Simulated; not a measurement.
`C[O][In]([OH])[F]` and `C[O][Ga]([OH])[F]` differ in one element.

PBE0-D4/def2-TZVP geometries, multiplicity 1. Each molecule was computed in one conformer, which needn't be the lowest.

Elements past krypton have def2 core potentials. Scalar relativity is left out up to krypton.

| property | `C[O][In]([OH])[F]` |
| --- | --- |
| HOMO energy (PBE/def2-TZVPP) / eV | -6.61 |
| size of the dipole moment (B3LYP/def2-TZVPP) / D | 1.97 |
| size of the dipole moment (PBE/def2-TZVPP) / D | 1.92 |
| LUMO energy (PBE0/def2-TZVPP) / eV | -2.29 |
| size of the dipole moment (ωB97M-V/def2-TZVPP) / D | 1.89 |
| LUMO energy (B3LYP/def2-TZVPP) / eV | -2.65 |

Problem. What does the change do to each property? (Best estimate.)

Solution. Computed: 
```csv
property,`C[O][Ga]([OH])[F]`,shift
HOMO energy (PBE/def2-TZVPP) / eV,-6.77,-0.16
size of the dipole moment (B3LYP/def2-TZVPP) / D,2.20,0.23
size of the dipole moment (PBE/def2-TZVPP) / D,2.12,0.20
LUMO energy (PBE0/def2-TZVPP) / eV,-1.21,1.08
size of the dipole moment (ωB97M-V/def2-TZVPP) / D,2.15,0.26
LUMO energy (B3LYP/def2-TZVPP) / eV,-1.60,1.05
```

With PBE0 the HOMO falls by 0.17 eV and the LUMO rises by 1.08 eV, so the gap widens by about 1.25 eV. PBE moves the HOMO by -0.16 eV and ωB97M-V by -0.18 eV. Dipoles are sizes alone; their direction can turn.

Positive LUMOs are unbound, so they and the gaps depend on the basis.

B3LYP here is the variant with VWN-RPA as its local correlation; programs differ in this.

Wall-clock times of runs on species here (9 atoms): PBE0-D4/def2-TZVPP single point (2 runs), 1.9 to 2.9 s each; B97M-V/def2-TZVPP single point (2 runs), 4.3 to 9.5 s each; PBE0-D4/def2-TZVP relaxation (2 runs), 20 to 34 s each; PBE0-D4/def2-TZVP vibrational analysis (2 runs), 90 s to 2.3 min each. They ran on 4 threads of Arm Neoverse V1 or Intel Xeon Platinum 8488C. The hosts were shared, so the times are rough. The program was a development build.
